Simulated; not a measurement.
Coulomb parameter of the 5f shell of neutral protactinium in the model configuration [Rn] 5f1.5 6d1.5 7s2, as a second difference U = [E(n + 0.25) + E(n - 0.25) - 2 E(n)] / (0.25)^2 with all orbitals relaxed. "Bare": the charge of the atom changes with n. "Screened": the 6d shell takes up the change at fixed total charge, which measures U(5f,5f) + U(6d,6d) - 2 U(5f,6d). Calculated with a radial shooting solver on a logarithmic mesh with Libxc functionals: scalar-relativistic Kohn-Sham, r2SCAN, spin-unpolarised, spherical densities, finite nucleus; meta-GGA in the generalised Kohn-Sham scheme; Fermi nuclear charge, rms radius 5.6995 fm. Estimate both.

Answer. U(bare) = 9.244 eV, U(screened by 6d) = 1.999 eV, against the Slater integral F0(5f,5f) = 16.264 eV with frozen orbitals. The step up makes a negative ion, whose loosely bound charge lowers the bare value.

Timing: 5 timed runs behind this took 0.16 to 0.17 s of wall time each (median 0.16 s), on one thread (processor not recorded).
